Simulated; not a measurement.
Compare A (`C=[C]([AlH2])[SiH2]O`) with its isomer B (`O/C=[C](\[AlH2])[SiH3]`).

Isolated molecules relaxed with PBE0-D4/def2-TZVP; ΔE leaves out vibrations. CBS: MP2 limit from def2 TZ/QZ plus the TZ coupled-cluster correction, frozen cores. DFT in def2-TZVPP. B3LYP here is the variant with VWN-RPA as its local correlation; programs differ in this. One conformer a species, not always the lowest.

A:

Z-matrix (Å, degrees):
```
Si
O 1 1.654
C 1 1.847 2 106.0
H 1 1.493 2 111.5 3 -120.4
H 1 1.493 2 109.3 3 120.3
H 2 0.957 1 117.8 3 -160.8
Al 3 1.947 1 123.3 2 52.1
C 3 1.342 1 119.6 2 -126.6
H 7 1.586 3 122.0 1 11.2
H 7 1.589 3 116.6 1 -170.7
H 8 1.092 3 122.9 1 -0.4
H 8 1.091 3 122.6 1 179.4
```

B:

```xyz
12

O    -2.255   -0.846    0.419
C    -0.922   -0.921    0.509
C    -0.010   -0.050    0.028
Al   -0.570    1.527   -0.917
Si    1.770   -0.450    0.326
H    -2.504   -0.042   -0.063
H    -0.655   -1.828    1.053
H     0.440    2.590   -1.507
H    -2.152    1.716   -1.081
H     1.888   -1.728    1.087
H     2.449    0.625    1.102
H     2.519   -0.593   -0.954
```

Problem. Which isomer does CCSD(T)/CBS put lower? Give the gap. (An estimate is asked.)

Solution. The program gave: A, by 126.5 kJ/mol.

Problem. Give E(B) − E(A) in kJ/mol with PBE-D4, CCSD(T)/def2-TZVPP, CCSD/def2-TZVPP, PBE0-D4, HF/def2-TZVPP, B3LYP, B3LYP-D4. (An estimate is asked.)

Solution. The program gave: PBE-D4 95.2, CCSD(T)/def2-TZVPP 122.6, CCSD/def2-TZVPP 127.2, PBE0-D4 104.3, HF/def2-TZVPP 136.1, B3LYP 116.1, B3LYP-D4 116.1. None reverses the order clearly.

Largest T1 diagnostic: 0.014.

From PBE to PBE0 (25 % exact exchange), in def2-TZVPP and without D4, E(B) − E(A) moves by +9.1 kJ/mol. In def2-TZVPP, CCSD(T) changes the Hartree–Fock value by −13.5 kJ/mol (the triples alone add −4.6 kJ/mol) and MP2 changes it by −10.0 kJ/mol.

Wall-clock times of runs on species here (12 atoms): PBE-D4/def2-TZVPP single point (2 runs), 2.6 to 3 s each; PBE0-D4/def2-TZVPP single point (2 runs), 2.8 to 3.5 s each; B3LYP-D4/def2-TZVPP single point (2 runs), 4.5 to 5.5 s each; PBE0-D4/def2-TZVP relaxation (2 runs), 24 s to 2.8 min each; CCSD(T)/def2-TZVPP single point (2 runs), 2.1 to 2.6 min each; PBE0-D4/def2-TZVP vibrational analysis, 2.9 min. They ran on 4 threads of Arm Neoverse V2 (where recorded). Some hosts were shared with other jobs. The program was a development build.
